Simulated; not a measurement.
Charge is removed step by step from the 7s1/2 level of Am+, starting from [Rn] 5f7 7s1. Calculated with a radial shooting solver on a logarithmic mesh with Libxc functionals: Dirac Kohn-Sham, PBE, spin-unpolarised, spherical densities, finite nucleus; open shells fill j = l - 1/2 first; Fermi nuclear charge, rms radius 5.9048 fm.

removed (e)  E - E(0) (eV)  eigenvalue (eV)  E minus straight line (eV)
0                    0.000           -8.999                       0.000
0.25                 2.422          -10.384                      -0.536
0.5                  5.195          -11.810                      -0.721
0.75                 8.330          -13.273                      -0.544
1                   11.832          -14.727                       0.000

Removing the whole electron costs 11.832 eV by Delta-SCF, against 8.999 eV from minus the eigenvalue at the starting occupation. Slater's transition state (half an electron removed) gives 11.810 eV. Integrating minus the eigenvalue over the occupation (Janak's theorem) gives 11.831 eV. The mean slope of the eigenvalue, de/dn, is 5.73 eV per electron. Ionisation energy of Am+ in the NIST Atomic Spectra Database: 11.7 eV (semi-empirical).

Beside tabulated values, note that spin-unpolarised runs miss the spin-polarisation part of the exchange energy of open shells.

Cost: 5 timed runs behind this took 0.19 to 0.2 s of wall time each (median 0.19 s), on one thread (processor not recorded).
